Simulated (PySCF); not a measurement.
Isomers of C3H10Si, B3LYP-D3(BJ)/def2-TZVP minima; one conformer of each, the lowest of an xTB search, which can miss the lowest at this level.

A: CCC[SiH3]

B: C[SiH](C)C

C: CC[SiH2]C

Programs: PySCF for 6-31G* rows. Values without a source in brackets are computed.

### Question
Rank these by electronic energy (lowest first), as MP2/6-31G* gives it.

### Answer
B (0.000 eV), C (0.481 eV), A (0.817 eV)
